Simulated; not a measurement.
H6S2Si2 (`[SiH3][SiH2]SS`). The species carries charge 0 and has multiplicity 1.

```tsv
atom	x (Å)	y (Å)	z (Å)
Si1	-0.348	-1.296	1.518
Si2	0.459	-0.091	-0.323
S3	-0.527	1.817	-0.295
S4	0.380	2.686	-1.932
H5	-1.820	-1.470	1.412
H6	-0.031	-0.578	2.781
H7	0.298	-2.636	1.547
H8	1.930	0.103	-0.240
H9	0.142	-0.793	-1.596
H10	-0.484	2.259	-2.872
```

Question: List the harmonic frequencies (cm⁻¹, unscaled) at PBE0-D4/def2-TZVP. (An estimate is asked.)

Answer: Computed: 52, 81, 82, 152, 262, 365, 406, 475, 523, 547, 578, 670, 762, 871, 885, 931, 934, 945, 2209, 2218, 2222, 2230, 2236, 2673.

Question: Is this a minimum?

Answer: Yes, all 24 modes are real.

Question: Give the ideal-gas thermochemistry at 298.15 K and 1 bar (rigid rotor, harmonic oscillator; point group C1, symmetry number 1).

Answer: Zero-point energy 139.4 kJ/mol; H(298) − E = 163.6 kJ/mol; entropy 380.5 J/(mol·K), of which translation 169.2, rotation 117.4, vibration 93.8; G(298) − E = 50.1 kJ/mol. Modes under 100 cm⁻¹ are hindered rotations or soft bends, so the harmonic entropy is rough.

Question: And at 400, 500, 600, 800 and 1000 K?

Answer: 
```tsv
T (K)	H − E (kJ/mol)	S (J/mol/K)	G − E (kJ/mol)
400	177.1	419.3	9.3
500	192.0	452.5	-34.3
600	208.1	481.9	-81.0
800	243.2	532.3	-182.6
1000	281.2	574.6	-293.4
```

Wall times of runs on this molecule (10 atoms): PBE0-D4/def2-TZVP relaxation, 20 s; PBE0-D4/def2-TZVP vibrational analysis, 1.8 min. They ran on 4 threads of Arm Neoverse V2. The hosts were shared with other jobs. The program was a development build.
